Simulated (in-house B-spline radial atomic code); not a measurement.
Response of Lr IV (Lr3+) as one setting changes: the share of exact exchange in a PBE hybrid. A dash marks a strongly mixed or unbound state. Computed with an all-electron radial atomic-structure program (B-spline basis): linear response of the closed shell [Rn] 5f14 with the functional's adiabatic kernel; scalar-relativistic (spin-free one-electron X2C), finite nucleus, no spin-orbit coupling, no double excitations, S, P, D and F terms only; shells from n = 4 respond. Only terms of natural parity with L up to 3 were computed.

Spin-orbit coupling is strong here, so these LS terms don't match observed levels.

```json
{"share of exact exchange in a PBE hybrid": "0", "lowest 1P (eV)": "5f → 6d 15.281", "lowest 3P, Tamm-Dancoff (eV)": "5f → 6d 13.126", "minus highest occupied level (eV)": "37.30", "α (bohr³)": "5.946"}
{"share of exact exchange in a PBE hybrid": "0.1", "lowest 1P (eV)": "?", "lowest 3P, Tamm-Dancoff (eV)": "?", "minus highest occupied level (eV)": "?", "α (bohr³)": "?"}
{"share of exact exchange in a PBE hybrid": "0.2", "lowest 1P (eV)": "5f → 6d 15.661", "lowest 3P, Tamm-Dancoff (eV)": "5f → 6d 13.392", "minus highest occupied level (eV)": "39.36", "α (bohr³)": "5.866"}
{"share of exact exchange in a PBE hybrid": "0.3", "lowest 1P (eV)": "5f → 6d 15.845", "lowest 3P, Tamm-Dancoff (eV)": "5f → 6d 13.522", "minus highest occupied level (eV)": "40.40", "α (bohr³)": "5.828"}
{"share of exact exchange in a PBE hybrid": "0.4", "lowest 1P (eV)": "5f → 6d 16.024", "lowest 3P, Tamm-Dancoff (eV)": "5f → 6d 13.649", "minus highest occupied level (eV)": "41.45", "α (bohr³)": "5.791"}
{"share of exact exchange in a PBE hybrid": "0.5", "lowest 1P (eV)": "5f → 6d 16.200", "lowest 3P, Tamm-Dancoff (eV)": "5f → 6d 13.775", "minus highest occupied level (eV)": "42.50", "α (bohr³)": "5.756"}
{"share of exact exchange in a PBE hybrid": "0.6", "lowest 1P (eV)": "5f → 6d 16.370", "lowest 3P, Tamm-Dancoff (eV)": "5f → 6d 13.898", "minus highest occupied level (eV)": "43.57", "α (bohr³)": "5.722"}
{"share of exact exchange in a PBE hybrid": "0.7", "lowest 1P (eV)": "5f → 6d 16.537", "lowest 3P, Tamm-Dancoff (eV)": "5f → 6d 14.018", "minus highest occupied level (eV)": "44.64", "α (bohr³)": "5.69"}
{"share of exact exchange in a PBE hybrid": "0.8", "lowest 1P (eV)": "5f → 6d 16.699", "lowest 3P, Tamm-Dancoff (eV)": "5f → 6d 14.137", "minus highest occupied level (eV)": "45.71", "α (bohr³)": "5.659"}
{"share of exact exchange in a PBE hybrid": "0.9", "lowest 1P (eV)": "?", "lowest 3P, Tamm-Dancoff (eV)": "?", "minus highest occupied level (eV)": "?", "α (bohr³)": "?"}
{"share of exact exchange in a PBE hybrid": "1", "lowest 1P (eV)": "5f → 6d 17.012", "lowest 3P, Tamm-Dancoff (eV)": "5f → 6d 14.370", "minus highest occupied level (eV)": "47.89", "α (bohr³)": "5.599"}
```

Question: What belongs in the row for 0.1?

Answer: lowest 1P (eV): 5f → 6d 15.473; lowest 3P, Tamm-Dancoff (eV): 5f → 6d 13.260; minus highest occupied level (eV): 38.32; α (bohr³): 5.905.

Question: What belongs in the row for 0.9?

Answer: lowest 1P (eV): 5f → 6d 16.858; lowest 3P, Tamm-Dancoff (eV): 5f → 6d 14.255; minus highest occupied level (eV): 46.80; α (bohr³): 5.628.

Run times: 7 timed runs behind this took 12 to 16 s of wall time each (median 15 s), on one thread of Arm Neoverse N1. The hosts were shared with other jobs.
